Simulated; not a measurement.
Gas-phase electronic energies from the program, PBE0-D4/def2-TZVP geometries. CBS: MP2 limit from def2 TZ/QZ plus the TZ coupled-cluster correction, frozen cores. Functionals use def2-TZVPP. One conformer a species, not always the lowest.

Consider the redistribution: `CBP` + `O=C[SiH](O)S` → `O[SiH](P)S` + `CBC=O`.

`CBP`:

```xyz
9

C     0.864    0.878    0.351
B    -0.253    0.217   -0.509
P    -1.448   -1.068    0.160
H     0.772    1.970    0.345
H     1.825    0.674   -0.141
H     0.935    0.533    1.383
H    -0.464    0.615   -1.621
H    -1.614   -1.942   -0.937
H    -0.618   -1.877    0.969
```

`O=C[SiH](O)S`:

Cartesian coordinates in Å:
```
O 1.705 -1.052 0.490
C 1.351 -0.002 0.004
Si -0.482 0.524 0.243
O -1.062 -0.606 1.268
S -1.432 0.604 -1.656
H 2.074 0.600 -0.592
H -0.624 1.897 0.780
H -0.417 -1.303 1.444
H -1.115 -0.662 -1.981
```

`O[SiH](P)S`:

Cartesian coordinates in Å:
```
O -0.354 -1.227 1.284
Si -0.327 -0.105 0.083
P 1.584 1.079 0.142
S -0.323 -0.957 -1.877
H 0.302 -1.926 1.244
H -1.565 0.677 0.299
H 1.207 1.749 1.336
H 1.071 2.095 -0.706
H -1.596 -1.385 -1.806
```

`CBC=O`:

Z-matrix (Å, degrees):
```
C
B 1 1.550
H 1 1.103 2 105.1
H 1 1.091 2 114.7 3 117.0
H 1 1.092 2 113.6 3 -115.0
C 2 1.573 1 121.7 3 -98.2
H 2 1.199 1 121.5 3 82.8
O 6 1.214 2 116.5 1 -86.3
H 6 1.117 2 124.0 1 94.7
```

| level | ΔE (kJ/mol) |
| --- | --- |
| PBE-D4 | -2.6 |
| PBE0-D4 | -3.7 |
| HF/def2-TZVPP | -5.4 |
| CCSD(T)/def2-TZVPP | 0.2 |

Question: What does CCSD(T)/CBS give? (An estimate is asked.)

Answer: The calculation gave: -1.6 kJ/mol. The listed levels differ from it by -1.0, -2.1, -3.8, 1.8 kJ/mol.

Largest T1 diagnostic among the species: 0.016.

In def2-TZVPP, CCSD(T) changes the Hartree–Fock value by +5.6 kJ/mol (the triples alone add +1.3 kJ/mol) and MP2 changes it by +4.0 kJ/mol.

CCSD(T)/CBS has its own doubt, a few kJ/mol and more with outer-core shells, so smaller differences from it don't rank the levels.

Wall times of runs on species here (9 atoms): PBE-D4/def2-TZVPP single point (4 runs), 1.6 to 5.5 s each on 2 to 4 threads; PBE0-D4/def2-TZVPP single point (4 runs), 2 to 7 s each on 2 to 4 threads; PBE0-D4/def2-TZVP relaxation (4 runs), 19 s to 2.2 min each on 2 to 4 threads; CCSD(T)/def2-TZVPP single point (4 runs), 20 s to 3.1 min each on 2 to 4 threads; PBE0-D4/def2-TZVP vibrational analysis (3 runs), 62 s to 5.1 min each on 2 threads. They ran on various AMD EPYC, Arm Neoverse and Intel Xeon processors. The hosts were shared, so the times are rough. The program was a development build.
